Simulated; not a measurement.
Question: The mean radii <r> (bohr) of the occupied orbitals of an atom or ion are listed with their occupations. All-electron calculation, Dirac Kohn-Sham, exchange-only PBE, spin-unpolarised, spherical densities, finite nucleus; Fermi nuclear charge, rms radius of each element as measured or else 0.836 A^(1/3) + 0.57 fm. Program: a radial shooting solver on a logarithmic mesh with Libxc functionals.

orbital  occ.      <r>
1s1/2       2  0.01323
2s1/2       2  0.05470
2p1/2       2  0.04413
2p3/2       4  0.05463
3s1/2       2   0.1425
3p1/2       2   0.1336
3p3/2       4   0.1525
3d3/2       4   0.1313
3d5/2       6   0.1369
4s1/2       2   0.3091
4p1/2       2   0.3068
4p3/2       4   0.3438
4d3/2       4   0.3395
4d5/2       6   0.3504
4f5/2       6   0.3372
4f7/2       8   0.3426
5s1/2       2   0.6365
5p1/2       2   0.6587
5p3/2       4   0.7337
5d3/2       4   0.8038
5d5/2       6   0.8276
6s1/2       2    1.268
6p1/2       2    1.350
5f5/2       1    1.031

Name the element and its charge. Open shells, if any, fill j = l - 1/2 first.

Answer: Z = 94, plutonium, charge +11: Pu11+ in [Hg] 5f1 6p2. The 1s radius gives Z: for a bare nucleus <r> = (2 gamma + 1)/(2Z) with gamma = sqrt(1 - (Z/c)^2), 0.01306 bohr for Z = 94, and screening makes it slightly larger (0.01323 here). The occupations add up to 83, and the charge is Z minus that.

Time and hardware: the calculation behind this needed 0.24 s (wall time) on one thread (processor not recorded).
